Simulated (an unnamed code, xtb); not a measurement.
One start, two levels: [H9Si4]+ (intended: bonds 9 H–Si, 3 Si–Si), all coordinates scaled by 0.88.

```xyz
13

Si    -1.0679     2.3163    -1.2229
Si    -0.9094     0.3980    -0.4582
Si     0.9683    -0.3370     0.1287
Si     0.8665    -2.0297     1.3073
H     -0.1287     2.8978    -1.8931
H     -1.9565     3.2636    -1.1980
H     -1.8026     0.4918     0.4859
H     -1.5264    -0.2238    -1.4197
H      1.5843    -0.4284    -1.0077
H      1.4845     0.7244     0.6682
H      1.1885    -1.7029     2.5072
H     -0.3564    -2.4431     1.2666
H      1.6558    -2.9270     0.8358
```
Charge +1, spin multiplicity 1.

With GFN2-xTB (xtb) the first stationary point (minimum) lies 149.7 kcal/mol below the start; the intended bonds are there; point group Cs.

**Question.** What does B3LYP (VWN5)/def2-TZVP, restricted as run in the unnamed code give from the same start?

**Answer.** A different structure: the first stationary point (minimum) lies 150.0 kcal/mol below the start; it rearranges (formed Si1–H10); point group C1.
Distances (Å): Si1–Si2 2.329, Si1–H5 1.473, Si1–H6 1.474, Si1–H10 1.673, Si2–Si3 2.349, Si2–H7 1.471, Si2–H8 1.471, Si3–Si4 2.376, Si3–H9 1.480, Si3–H10 1.686, Si4–H11 1.476, Si4–H12 1.476, Si4–H13 1.475; angles (°): Si2–Si1–H5 121.4, Si2–Si1–H6 120.4, Si2–Si1–H10 90.9, H5–Si1–H6 116.3, H5–Si1–H10 97.4, H6–Si1–H10 95.5, Si1–Si2–Si3 71.0, Si1–Si2–H7 113.8, Si1–Si2–H8 115.2, Si3–Si2–H7 115.4, Si3–Si2–H8 115.1, H7–Si2–H8 117.7, Si2–Si3–Si4 126.9, Si2–Si3–H9 111.4 (the first ones only).  Bonds are judged by distance (1.2 times the sum of covalent radii, 1.32 for bridging hydrogen, 1.5 where pieces are held stiffly; atoms across a flat four-ring of two O, N, S or halogen bridges, and doubly bridged s-block atoms, are not joined).
